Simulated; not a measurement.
Task: All-electron atom: the einsteinium ion Es68+ in [Ar] 3d10 4s2 4p1. Method: Dirac Kohn-Sham, PBE, spin-unpolarised, spherical densities, finite nucleus; open shells fill j = l - 1/2 first; Fermi nuclear charge, rms radius 5.85 fm (estimated from 0.836 A^(1/3) + 0.57 fm); computed with a radial shooting solver on a logarithmic mesh with Libxc functionals.

Spin-orbit splittings of the eigenvalues, e(l+1/2) - e(l-1/2), with zeta = 2 splitting/(2l+1) and mean radii in bohr:

| shell | occ. | splitting (eV) | zeta (eV) | <r> j=l-1/2 | <r> j=l+1/2 |
|---|---|---|---|---|---|
| 2p | 6 | ? | ? | 0.04016 | 0.05132 |
| 3p | 6 | 1366 | 910.6 | 0.1205 | 0.1392 |
| 3d | 10 | 269.8 | 107.9 | 0.1191 | 0.1245 |
| 4p | 1 | 484.2 | 322.8 | 0.2497 | 0.2758 |
| 4d | 0 | 98.03 | 39.21 | 0.2610 | 0.2679 |

Estimate the 2p splitting.

Result: 5575 eV (zeta = 3717 eV).

The calculation behind this took 0.1 s on one thread (processor not recorded).
